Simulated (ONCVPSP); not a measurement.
What one change does to a pseudopotential (polonium (Po), ONCV)

| Quantity | Value |
| --- | --- |
| Element | Po (Z = 84) |
| Generator | ONCVPSP 4.0.1 |
| Type | optimised norm-conserving Vanderbilt (ONCV) |
| Functional | PBEsol |
| Relativity | scalar-relativistic |
| Frozen core | [Kr] 4d10 4f14 5s2 |
| Valence charge | 22 |
| Reference configuration | 5p6 5d10 6s2 6p2 (charge +2) |
| Partial waves | 6s: rc 1.90 bohr, ncon 3, nbas 6, qcut 2.8 1/bohr, 1 projector; 5p+6p: rc 1.25 bohr, ncon 4, nbas 8, qcut 12.8 1/bohr, 2 projectors; 5d: rc 1.25 bohr, ncon 4, nbas 7, qcut 6.6 1/bohr, 2 projectors, debl 0.5 Ha |
| Local potential | polynomial inside 1.05 bohr (lpopt 5, dvloc0 1 Ha) |
| Core correction | Teter function, fcfact 5, rcfact 1.7 |

In the d channel the program set the typed energies aside and used -1.892, 0.250 Ha.

Change: s: rc 2.82.

Cutoffs: the cutoffs (Ha) at which the residual kinetic energy of the hardest occupied pseudo-wave falls to 1 and 0.1 mHa per electron; they do not see the model core or the augmentation charge, which bear on the density cutoff. Errors are all-electron minus pseudo energies relative to the spin-unpolarised reference configuration.

Predict the effect on cutoff, ghosts and configuration errors.

The potential gets neither clearly harder nor softer (53 Ha and 89 Ha → 53 Ha and 89 Ha); both files keep a bound ghost (s); the lowest positive-energy flag moves from s at 2.5 eV to none; of the 4 tests that both files solve, the error grows in 4 and shrinks in 0 by more than 15 % and 0.3 meV (median size 10.5 → 27.1 meV). More of the atom is replaced by a form fitted at one configuration, so other configurations suffer.

```csv
quantity,base,changed
"cutoff, loose",53 Ha,53 Ha
"cutoff, tight",89 Ha,89 Ha
loose cutoff by channel,"s 24 Ha, p 53 Ha, d 42 Ha","s 3.6 Ha, p 53 Ha, d 42 Ha"
bound ghosts,s,s
GHOST(+) flags under 300 eV,s at 2.5 eV,none
"error for 5p6 5d10 6s2 6p4, meV [ΔE -26.30 eV]",+15,+36
"error for 5p6 5d10 6s2 6p3, meV [ΔE -17.05 eV]",+9.0,+18
"error for 5p6 5d10 6s2 6p1, meV [ΔE 25.57 eV]",-8.8,+11
"error for 5p6 5d9 6s2 6p5, meV [ΔE 3.01 eV]",-12,+44
p: phases at 1.27 bohr within 0.05 rad from the reference energy up to (Ha; the scan ends near 5),to the end of the scan,to the end of the scan
d: phases at 1.27 bohr within 0.05 rad from the reference energy up to (Ha; the scan ends near 5),to the end of the scan,to the end of the scan
"rms error of d²Exc/dni dnj with the model core, mHa",2.23,2.89
```

 A true bound ghost makes a file unfit for plane-wave use even where its test errors are small: the radial tests pick states by their node count and pass the ghost by.

The phases are scanned on a grid, which can step over a narrow ghost, so a range of agreement may be shorter than given.

Cost: of two timed runs behind this, the shorter took 5.4 s of wall time and the longer 5.6 s, on one thread (processor not recorded).
